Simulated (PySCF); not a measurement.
## Dipole moment and polarisability of `C=C1C=C(Cl)/C1=C\F`

Species: C₆H₄ClF.
Geometry (GFN2-xTB, Å), atoms numbered from 1 in this order:
```
atom  x, y, z in Å
C1    -1.9624    0.3238    0.2471
C2    -0.7604   -0.2172    0.1572
C3    -0.1784   -1.5608    0.3068
C4     1.0676   -1.1024    0.0301
Cl5    2.6009   -1.8040   -0.0847
C6     0.6121    0.2885   -0.1485
C7     1.1357    1.4652   -0.4437
F8     2.4447    1.6356   -0.6805
H9    -2.8256   -0.2715    0.4886
H10   -2.1203    1.3749    0.0832
H11   -0.5919   -2.5204    0.5419
H12    0.5790    2.3876   -0.5234
```

Level: PBE0/def2-SVPD (PySCF), static field, nuclei fixed, core orbitals frozen in the response. The polarisability tensor in these axes (au):

```
x   120.06  -8.14  -9.32
y    -8.14  96.90  -6.97
z    -9.32  -6.97  53.88
```

Diagonalise the tensor; give its mean and Δα, where Δα² is half the sum of the squared differences of the eigenvalues.

Principal values 51.16, 96.35 and 123.33 au; mean 90.28 au = 13.38 Å³ = 14.89 × 10⁻⁴⁰ C²·m²/J; Δα = 63.16 au (70 % of the mean).

What is the dipole moment, and where does it point?

(-2.03, -0.11, 0.34) D, 2.06 D in size, pointing from the negative to the positive side. Measured along this direction, the outermost atoms are F8 at the negative end and H9 at the positive end.

What are the principal values of the traceless quadrupole moment, Θ = ½Σq(3rr − r²1), about the centre of nuclear charge?

-5.56, -0.35, 5.91 D·Å. The values depend on the origin, since the dipole doesn't vanish. The electronic extent ⟨r²⟩ about the same centre is 1186 bohr², a root-mean-square distance of 2.24 Å for the 66 electrons.

In a dilute gas of rigid molecules at 350 K, how does the orientational term μ²/3kT compare with the electronic polarisability?

In Gaussian units μ²/3kT = 29.25 Å³ against 13.38 Å³, a ratio of 2.19; the Debye molar polarisation (4π/3)N_A(α + μ²/3kT) is 107.5 cm³/mol, leaving out the vibrational part.

Give the principal axes and the span of the nuclei along them.

Largest value along (0.96, -0.27, -0.10), where the nuclei span 5.67 Å; middle along (0.24, 0.95, -0.21), 5.16 Å; least along (0.15, 0.18, 0.97), 0.00 Å. The response follows the extents in order.

Find the Langevin capture rate constant for H3+ (3.023 u) meeting this molecule (129.999 u), k = 2.342 × 10⁻⁹ cm³/s × √(α in Å³ / reduced mass in u).

The reduced mass is 2.95 u, so k = 4.98 × 10⁻⁹ cm³/s. The formula leaves out the permanent dipole, which adds to the capture rate.

Isolated species at its GFN2-xTB geometry, gas phase.

These values come from a run that also computed excited states. On one thread, Arm Neoverse N1 (shared host), this took 48 s wall.
